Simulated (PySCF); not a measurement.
**NMR parameters of Cu(AsH3)(OMe)**

Cu(AsH3)(OMe), CH6AsCuO, point group C1.

Bonds: Cu1-As2 2.250 Å, Cu1-O6 1.783 Å, O6-C7 1.371 Å. As2 carries H3, H4, H5; C7 carries H8, H9, H10.

GIAO calculations in PySCF 2.14 on the PBE0-D3(BJ)/def2-SVP structure: isolated species, non-relativistic, equivalent atoms averaged; basis pcSseg-1 (pcSseg-2 on Cu).

**Question.** Give the isotropic shieldings (ppm) with B3LYP, PBE, PBE0.

**Answer.** 
```csv
atoms,environment,B3LYP,PBE,PBE0
As2,"arsenic bonded to Cu, 3 H",1721,1729,1768
Cu1,"Cu bonded to As, O",1066,918,1103
O6,"oxygen bonded to C, Cu",283.3,243.0,299.1
C7,"carbon bonded to O, 3 H",117.0,116.3,123.6
H8/H9/H10,hydrogen on a carbon bonded to O,27.17,26.74,27.14
H3/H4/H5,hydrogen on an arsenic bonded to Cu,27.74,27.24,27.57
HOMO–LUMO gap (eV),–,4.52,2.88,4.94
```

**Question.** And the chemical shifts, against references computed in the same way?

**Answer.** 
```tsv
atoms	nucleus, reference	B3LYP	PBE	PBE0
As2	75As, AsH3	142	142	142
O6	17O, H2O	50.8	91.7	35.5
C7	13C, TMS	62.3	63.7	60.8
H8/H9/H10	1H, TMS	4.22	4.46	4.12
H3/H4/H5	1H, TMS	3.64	3.95	3.70
```

**Question.** Which part of the shielding of As2 depends on the functional?

**Answer.** Diamagnetic: B3LYP 2875, PBE 2876, PBE0 2876 ppm; paramagnetic: B3LYP -1154, PBE -1147, PBE0 -1107 ppm. The diamagnetic part, set mainly by inner electrons, hardly moves; the paramagnetic part goes with low-lying magnetically allowed excitations and carries the spread.

**Question.** What couplings does PBE/pcJ-1 (pcSseg-1 on As, pcSseg-1 on Cu) (without the spin–dipole term) give?

**Answer.** 1J(C7,H8) = 125.6, 1J(O6,C7) = 28.5, 2J(H8,H9) = -9.8, 2J(H3,H4) = -7.6, 2J(O6,H8) = -6.6 Hz (averaged over equivalent pairs; isotopes 13C, 1H, 17O).

Relativistic effects, spin–orbit coupling among them, are left out; they matter for As and for the light atoms bonded to it. Experimental scales use liquid or dissolved standards, which lie at an offset from isolated H2O (liquid H2O: subtract about 36 ppm).

Time and hardware: 4 timed runs behind this (inputs of 10 atoms) took 28 to 39 s of wall time each, on one thread of Arm Neoverse V1. For example: B3LYP/pcSseg-1 Cu:pcSseg-2 NMR shielding, 28 s; PBE/pcSseg-1 Cu:pcSseg-2 NMR shielding, 35 s; PBE0/pcSseg-1 Cu:pcSseg-2 NMR shielding, 39 s. This isn't a like-for-like benchmark. The hosts were shared, so the times are rough.
